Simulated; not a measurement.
All-electron atom: the germanium ion Ge2+ in [Ar] 3d10 4s2 (the NIST ground configuration).

Calculated with a radial shooting solver on a logarithmic mesh with Libxc functionals: scalar-relativistic Kohn-Sham, PBEsol, spin-polarised, spherical densities, finite nucleus; Fermi nuclear charge, rms radius 4.0742 fm.

Energy parts (Ry):
part                        energy
total                  -4192.87929
kinetic                 4268.46675
electron-nucleus      -10065.24813
Hartree                 1758.80291
exchange-correlation    -154.90082

Orbitals (lengths in bohr, moments of r in powers of bohr; <r^-3> diverges for s and p1/2):
orbital  occ.  eigenvalue (Ry)  <r^-3>       <r^4>     <r^2>      <r>
1s          2        -806.4379       -  0.00002280  0.002976  0.04703
2s          2        -102.2108       -    0.004704   0.05210   0.2102
2p          6        -89.53142   993.6    0.003448   0.04139   0.1838
3s          2        -13.82517       -      0.3274    0.4503   0.6247
3p          6         -9.95263   134.6      0.4233    0.4933   0.6473
3d         10         -3.61822   14.24       1.127    0.6838   0.7318
4s          2         -2.15226       -       28.45     4.268    1.937

The highest occupied level is 4s at -29.283 eV. The density falls to 0.001 e/bohr^3 at r = 3.40 bohr.

Time and hardware: the calculation behind this needed 0.2 s on one thread (processor not recorded).
